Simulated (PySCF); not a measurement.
Isomers of C2H12Ge2OSi.

All values: wB97X-D/def2-SVPD (PySCF) at PBE0-D3(BJ)/def2-SVP geometries, gas phase, one conformer each. Core orbitals are frozen in the response; Δα² is half the sum of the squared differences of the principal polarisabilities. The calculation is non-relativistic, for germanium too.

(1) Rank by HOMO–LUMO gap, lowest first.
A. `[CH3:1][CH2:2][O:3][GeH2:4][GeH2:5][SiH3:6]` with C1–C2–O3–Ge4 180°, C2–O3–Ge4–Ge5 -178°, O3–Ge4–Ge5–Si6 -2°
B. `[CH3:1][CH2:2][O:3][SiH2:4][GeH2:5][GeH3:6]` with C1–C2–O3–Si4 176°, C2–O3–Si4–Ge5 -175°, O3–Si4–Ge5–Ge6 3°
C. `[CH3:1][C@@H:2]([GeH3:3])[GeH2:4][O:5][SiH3:6]` with C1–C2–Ge4–O5 -164°, C2–Ge4–O5–Si6 -69°
D. `[CH3:1][CH2:2][O:3][Ge@H:4]([SiH3:5])[GeH3:6]` with C1–C2–O3–Ge4 178°, C2–O3–Ge4–Si5 -179°
E. `[CH3:1][C@@H:2]([SiH3:3])[GeH2:4][O:5][GeH3:6]` with C1–C2–Ge4–O5 -151°, C2–Ge4–O5–Ge6 -94°

(2) Rank by vertical ionisation energy (ΔSCF), lowest first.
A. `[CH3:1][CH2:2][O:3][SiH2:4][GeH2:5][GeH3:6]` with C1–C2–O3–Si4 176°, C2–O3–Si4–Ge5 -175°, O3–Si4–Ge5–Ge6 3°
B. `[CH3:1][O:2][CH2:3][GeH2:4][GeH2:5][SiH3:6]` with C1–O2–C3–Ge4 -179°, O2–C3–Ge4–Ge5 -8°, C3–Ge4–Ge5–Si6 -40°
C. `[CH3:1][Ge@H:2]([CH2:3][SiH3:4])[O:5][GeH3:6]` with C1–Ge2–C3–Si4 -35°, C1–Ge2–O5–Ge6 67°
D. `[CH3:1][CH2:2][O:3][Ge@H:4]([SiH3:5])[GeH3:6]` with C1–C2–O3–Ge4 178°, C2–O3–Ge4–Si5 -179°

(3) Rank by HOMO energy, lowest first.
A. `[CH3:1][C@@H:2]([SiH3:3])[GeH2:4][O:5][GeH3:6]` with C1–C2–Ge4–O5 -151°, C2–Ge4–O5–Ge6 -94°
B. `[CH3:1][O:2][CH2:3][GeH2:4][GeH2:5][SiH3:6]` with C1–O2–C3–Ge4 -179°, O2–C3–Ge4–Ge5 -8°, C3–Ge4–Ge5–Si6 -40°
C. `[CH3:1][C@@H:2]([GeH3:3])[GeH2:4][O:5][SiH3:6]` with C1–C2–Ge4–O5 -164°, C2–Ge4–O5–Si6 -69°
D. `[CH3:1][CH2:2][O:3][GeH2:4][GeH2:5][SiH3:6]` with C1–C2–O3–Ge4 180°, C2–O3–Ge4–Ge5 -178°, O3–Ge4–Ge5–Si6 -2°

## Answers

(1) D (10.31 eV), B (10.50 eV), A (10.67 eV), E (11.03 eV), C (11.26 eV).

(2) D (9.15 eV), B (9.28 eV), A (9.44 eV), C (9.73 eV).

(3) C (-9.74 eV), A (-9.61 eV), D (-9.47 eV), B (-9.22 eV).

All values together:

```tsv
SMILES	μ (D)	HOMO (eV)	LUMO (eV)	α (Å³)	Δα (Å³)	ΔSCF removal energy (eV)
CCO[SiH2][GeH2][GeH3]	1.35	-9.34	1.16	18.64	5.15	9.44
C[C@@H]([GeH3])[GeH2][O][SiH3]	1.89	-9.74	1.52	17.00	3.56	9.77
CO[CH2][GeH2][GeH2][SiH3]	2.03	-9.22	1.51	18.82	4.58	9.28
CC[O][Ge@H]([SiH3])[GeH3]	0.81	-9.14	1.18	18.91	4.65	9.15
C[C@@H]([SiH3])[GeH2][O][GeH3]	1.54	-9.61	1.42	17.09	3.90	9.62
[CH3][Ge@H]([CH2][SiH3])[O][GeH3]	1.02	-9.70	1.66	16.84	1.96	9.73
CC[O][GeH2][GeH2][SiH3]	0.98	-9.47	1.20	18.69	5.19	–
```

Conformers: `[CH3:1][CH2:2][O:3][SiH2:4][GeH2:5][GeH3:6]` with C1–C2–O3–Si4 176°, C2–O3–Si4–Ge5 -175°, O3–Si4–Ge5–Ge6 3°; `[CH3:1][C@@H:2]([GeH3:3])[GeH2:4][O:5][SiH3:6]` with C1–C2–Ge4–O5 -164°, C2–Ge4–O5–Si6 -69°; `[CH3:1][O:2][CH2:3][GeH2:4][GeH2:5][SiH3:6]` with C1–O2–C3–Ge4 -179°, O2–C3–Ge4–Ge5 -8°, C3–Ge4–Ge5–Si6 -40°; `[CH3:1][CH2:2][O:3][Ge@H:4]([SiH3:5])[GeH3:6]` with C1–C2–O3–Ge4 178°, C2–O3–Ge4–Si5 -179°; `[CH3:1][C@@H:2]([SiH3:3])[GeH2:4][O:5][GeH3:6]` with C1–C2–Ge4–O5 -151°, C2–Ge4–O5–Ge6 -94°; `[CH3:1][Ge@H:2]([CH2:3][SiH3:4])[O:5][GeH3:6]` with C1–Ge2–C3–Si4 -35°, C1–Ge2–O5–Ge6 67°; `[CH3:1][CH2:2][O:3][GeH2:4][GeH2:5][SiH3:6]` with C1–C2–O3–Ge4 180°, C2–O3–Ge4–Ge5 -178°, O3–Ge4–Ge5–Si6 -2°.

A dash marks a removal energy that wasn't run or isn't settled.

**Question.** By how much does the ΔSCF value exceed −ε(HOMO) over the species that have both?

**Answer.** By 0.01 to 0.09 eV, 0.04 eV on average, over 6 species.

Time and hardware: 7 timed runs behind this (TDDFT wB97X-D/def2-SVPD; inputs of 18 atoms) needed 5.3 to 16 min of wall time each (median 8.6 min), on one thread of various Arm Neoverse processors. The hosts were shared with other jobs, which can slow a run.
